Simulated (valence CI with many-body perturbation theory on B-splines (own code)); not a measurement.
**Questions on Cm XCII**

Calculated by configuration interaction combined with many-body perturbation theory (CI+MBPT): three valence electrons over a frozen Dirac-Fock core [He], radial functions for each j: 9 s, 9 p, 8 d, 6 f, 3 g, 1 h, with the one-electron correlation potential Σ1 (screened to all orders), the two-electron term Σ2, the three-electron term Σ3, Breit, model QED; selected single and double excitations, second order for the rest, scaled by the run's own slope (own B-spline code, finite nucleus).

The last digits are not significant, and no measured levels were compared; by estimate large intervals hold to a few tenths of a per cent, small ones and those within an open d or f shell to about a per cent.

Levels are named by their leading jj configuration (3d3/2^4 stands for four electrons in 3d with j = 3/2), which in mixed levels can hold well under half, so a name can repeat and another be missing.

Rates and lifetimes use the calculated energies. Strong lines usually hold to 10 to 20 %, long lifetimes can be off by a factor of two.

(1) What is the ground level?

(2) How well does LS coupling describe the low levels?

(3) Where does the other parity begin?

(4) Name the longest-lived excited levels whose lifetime is computed, and their main decay.

(5) What are the static dipole polarisabilities of the lowest levels?

Answers

(1) (2s^2 2p1/2) J=1/2, composition 100 % 2s²2p ²P°, g = 0.571.

(2) Among the lowest 20 levels the leading LS term, summed over configurations, holds 76 % on average. For single configurations the figures are 75 % in LS and 100 % in jj coupling. Terms mix most in the J = 1/2 level at 3538.9 × 10³ cm⁻¹, where the leading one holds 46 %.

(3) At (2s 2p1/2^2) J=1/2, 3538.9 × 10³ cm⁻¹.

(4) (2s 2p1/2 2p3/2) J=5/2 at 43567 × 10³ cm⁻¹ lives 34.3 ps, mostly by E1 to (2s^2 2p3/2) J=3/2; (2s 2p1/2^2) J=1/2 at 3538.9 × 10³ cm⁻¹ lives 18.8 ps, mostly by E1 to (2s^2 2p1/2) J=1/2.

(5) (2s^2 2p1/2) J=1/2 3.75e-05 bohr³, of which the core gives 5.74e-08.

Cost: the calculation behind this took 18 s of wall time on one thread of Arm Neoverse N1. The host was shared with other jobs, which can slow a run.
